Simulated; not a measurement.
Reactions of `CB[SiH2]SC`.

Calculated with an electronic-structure code (gas phase, PBE0-D4/def2-TZVP geometries, no zero-point term in ΔE). CCSD(T)/CBS adds triple-zeta CCSD(T) − MP2 to the extrapolated MP2 energy (def2 sets, frozen cores). This one scheme is used for every species. DFT in def2-TZVPP. For Ge outer-core shells are correlated without core-valence functions, which leaves a few kJ/mol of doubt a bond. Scalar relativity is left out up to krypton. One conformer a species, not always the lowest.

```
                                                                         reaction  B2PLYP (kJ/mol)  PBE-D4 (kJ/mol)  HF/CBS(def2) (kJ/mol)
`CB[SiH2]SC` + `[SiH3][N]([SiH3])[GeH3]` → `CBN([SiH3])[SiH3]` + `CS[SiH2][GeH3]`             -141             -148                   -126
                                    `CB[SiH2]SC` + `CCSC` → `CB[SiH2]CC` + `CSSC`               43               36                     51
                                       `CB[SiH2]SC` + CH₃OH → `CO[SiH2]SC` + `BC`             -123              -98                   -137
                            `CB[SiH2]SC` + `NC[SiH3]` → `CBNC[SiH3]` + `CS[SiH3]`             -172             -161                   -168
                           `CB[SiH2]SC` + `[SiH3]Cl` → `CB[SiH2][SiH2]Cl` + CH₃SH               50               35                     60
                                      `CB[SiH2]SC` + `C=O` → `CBC=O` + `CS[SiH3]`              -20              -13                    -23
                                          `CB[SiH2]SC` + NH₃ → `CBN` + `CS[SiH3]`             -164             -150                   -167
        `CB[SiH2]SC` + `O[SiH](F)[O][GeH3]` → `CO[SiH](F)[O][GeH3]` + `CB[SiH2]S`               40               44                     29
                                         `CB[SiH2]SC` + CH₄ → `CB[SiH2]C` + CH₃SH               70               74                     65
                                      `CB[SiH2]SC` + `CCO` → `CBCC` + `CS[SiH2]O`             -203             -183                   -206
```

Give the CCSD(T)/CBS values in the same order. (An estimate is asked.)

Computed: -139, 45, -117, -165, 49, -13, -154, 45, 72, -202 kJ/mol.

Largest T1 diagnostic: 0.016, for `CBC=O`.

Wall-clock times of runs on species here (4 to 16 atoms): PBE-D4/def2-TZVPP single point (28 runs), 0.3 to 10 s each on 2 to 4 threads, plus one NVIDIA H100 GPU for 3 of the runs; PBE0-D4/def2-TZVP vibrational analysis (24 runs), 1.7 s to 9.3 min each on 2 to 4 threads, plus one NVIDIA H100 GPU for 3 of the runs. They ran on various AMD EPYC, Arm Neoverse and Intel Xeon processors (where recorded). Some hosts and some GPUs were shared with other jobs. The program was a development build.
